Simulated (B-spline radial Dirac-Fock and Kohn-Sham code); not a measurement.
## X-ray scattering factor of Rn⁴⁺

System: the Rn⁴⁺ ion in the configuration [Xe] 4f14 5d10 6s2 6p2.

These are calculated numbers from a radial atomic solver; the model is configuration-average Dirac-Fock orbitals. f₀ is the Fourier transform of the spherical electron density, S the Waller-Hartree incoherent function, and s = sin θ/λ.

| s (Å⁻¹) | f₀ | S |
| --- | --- | --- |
| 0 | 82.000 | 0.000 |
| 0.05 | 81.231 | 0.809 |
| 0.1 | 79.078 | 2.893 |
| 0.15 | 75.931 | 5.549 |
| 0.2 | 72.248 | 8.234 |
| 0.25 | 68.403 | 10.738 |
| 0.3 | 64.634 | 13.056 |
| 0.35 | 61.056 | 15.247 |
| 0.4 | 57.707 | 17.361 |
| 0.45 | 54.595 | 19.419 |
| 0.5 | 51.712 | 21.421 |
| 0.6 | 46.594 | 25.243 |
| 0.7 | 42.247 | 28.803 |
| 0.8 | 38.529 | 32.052 |
| 0.9 | 35.289 | 34.935 |
| 1 | 32.405 | 37.456 |
| 1.1 | 29.799 | 39.678 |
| 1.2 | 27.431 | 41.683 |
| 1.4 | 23.374 | 45.276 |
| 1.6 | 20.207 | 48.499 |
| 1.8 | 17.852 | 51.444 |
| 2 | 16.140 | 54.148 |
| 2.5 | 13.386 | 59.827 |
| 3 | 11.280 | 63.949 |
| 3.5 | 9.325 | 66.905 |
| 4 | 7.683 | 69.146 |
| 5 | 5.648 | 72.412 |
| 6 | 4.701 | 74.679 |

f₀ starts at the number of electrons, 82, and has fallen to half at s ≈ 0.73 Å⁻¹. The sum of ⟨r²⟩ over the electrons is 42.51 bohr².
